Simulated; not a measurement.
All-electron atom: Ru V in [Kr] 4d4.

Method: scalar-relativistic Kohn-Sham, r2SCAN, spin-unpolarised, spherical densities, finite nucleus; meta-GGA in the generalised Kohn-Sham scheme; Fermi nuclear charge, rms radius 4.4809 fm; computed with a radial shooting solver on a logarithmic mesh with Libxc functionals.

Energy parts (hartree):
| part | energy |
|---|---|
| total | -4527.61452 |
| kinetic | 4682.29830 |
| electron-nucleus | -10845.49145 |
| Hartree | 1767.77943 |
| exchange-correlation | -132.20081 |

Orbitals (lengths in bohr, moments of r in powers of bohr):
\begin{tabular}{lrrrrr}
orbital & occ. & eigenvalue (hartree) & <r^4> & <1/r> & <r^2> \\ \hline
1s & 2 & -809.8083 & 5.922e-06 & 45.87 & 0.001510 \\
2s & 2 & -118.5840 & 0.001076 & 10.38 & 0.02499 \\
2p & 6 & -106.3107 & 0.0007724 & 10.06 & 0.01969 \\
3s & 2 & -22.68159 & 0.05255 & 3.607 & 0.1846 \\
3p & 6 & -18.61127 & 0.05736 & 3.429 & 0.1881 \\
3d & 10 & -12.08254 & 0.05937 & 3.195 & 0.1764 \\
4s & 2 & -4.75079 & 1.939 & 1.357 & 1.144 \\
4p & 6 & -3.59314 & 2.862 & 1.226 & 1.368 \\
4d & 4 & -1.90214 & 7.887 & 0.9626 & 2.166 \\
5s & 0 & -1.40037 & 56.63 & 0.5526 & 6.313 \\
5p & 0 & -1.11258 & 97.77 & 0.4778 & 8.282 \\
\end{tabular}

The highest occupied level is 4d at -51.760 eV. Summed over all electrons, <r^2> = 22.59 bohr^2, which gives a Langevin (diamagnetic) susceptibility term of -17.9 x 10^-6 cm^3/mol. For comparison, the ionisation energy in NIST's Atomic Spectra Database is 59 eV (theoretical). In exact Kohn-Sham theory the highest level is minus the ionisation energy, but local and semilocal functionals leave it too shallow, through self-interaction and a potential that decays too fast; potentials with the right tail come closer. The electron density at the nucleus is 1.124e+05 e/bohr^3 (large components only). The density falls to 0.001 e/bohr^3 at r = 3.00 bohr.

Beside tabulated values, note that spin-unpolarised runs miss the spin-polarisation part of the exchange energy of open shells.

Run time: the run behind this took 0.09 s of wall time on one thread (processor not recorded).
